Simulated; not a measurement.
Reactions of `C[SiH2][AsH]O`.

Calculated with an electronic-structure code (gas phase, PBE0-D4/def2-TZVP geometries, no zero-point term in ΔE). CCSD(T)/CBS is the MP2 limit (def2-TZVPP, def2-QZVPP) plus CCSD(T) − MP2 in def2-TZVPP, frozen cores. This one scheme is used for every species, atoms too. DFT in def2-TZVPP. B3LYP here is the variant with VWN-RPA as its local correlation; programs differ in this. Open shells (•) are unrestricted, without spin–orbit coupling. Spin–orbit coupling would lower the free atoms: a little for C, O, Si. def2 core potentials past Kr. Bonds to As, Ga, Te are less sure, by a few kJ/mol each and by 10 to 20 or more in all where they break to atoms, as the def2 sets lack core-valence functions. Scalar relativity is left out up to krypton. One conformer a species, not always the lowest.

```tsv
reaction	ωB97X-V (kJ/mol)	HF/CBS(def2) (kJ/mol)	B3LYP-D4 (kJ/mol)	ωB97M-V (kJ/mol)	CCSD(T)/CBS(def2) (kJ/mol)
`C[SiH2][AsH]O` + H₂ → `O[AsH2]` + `C[SiH3]`	3	-27	8	5	8
`C[SiH2][AsH]O` + `BN[SiH](C)C` → `BN([SiH2]C)[SiH](C)C` + `O[AsH2]`	-22	-28	-20	-23	-23
`C[SiH2][AsH]O` + `[SH][GaH2]` → `C[SiH2][S][GaH2]` + `O[AsH2]`	-38	-44	-36	-38	-40
`C[SiH2][AsH]O` + `[SiH3][TeH]` → `C[SiH2][Te][SiH3]` + `O[AsH2]`	-39	-43	-38	-40	-44
`C[SiH2][AsH]O` + H₂ → `C[SiH2][AsH2]` + H₂O	-55	-71	-52	-56	-63
`C[SiH2][AsH]O` + `O[Si]O` → `CO[Si]O` + `O[AsH][SiH3]`	95	84	94	101	103
`C[SiH2][AsH]O` → As• + C• + 7 H• + O• + Si•	3591	2535	3570	3567	3567
`C[SiH2][AsH]O` + NH₃ → `N[AsH]O` + `C[SiH3]`	20	8	25	22	26
`C[SiH2][AsH]O` + `S[SiH2]Cl` → `C[SiH2]S[SiH2]Cl` + `O[AsH2]`	-38	-42	-35	-40	-39
`C[SiH2][AsH]O` + `CBS` → `CBS[SiH2]C` + `O[AsH2]`	-30	-36	-26	-30	-31
```

Largest T1 diagnostic: 0.015, for `O[Si]O`.

Wall-clock times of runs on species here (2 to 21 atoms): PBE0-D4/def2-TZVPP single point (21 runs), 0.05 to 9 s each on 2 to 4 threads, plus one NVIDIA H100 GPU for one of the runs; PBE0-D4/def2-TZVP vibrational analysis (18 runs), 0.15 s to 4.5 min each on 2 to 4 threads, plus one NVIDIA H100 GPU for one of the runs. They ran on various AMD EPYC, Arm Neoverse and Intel Xeon processors (where recorded). Some hosts and some GPUs were shared with other jobs. The program was a development build.
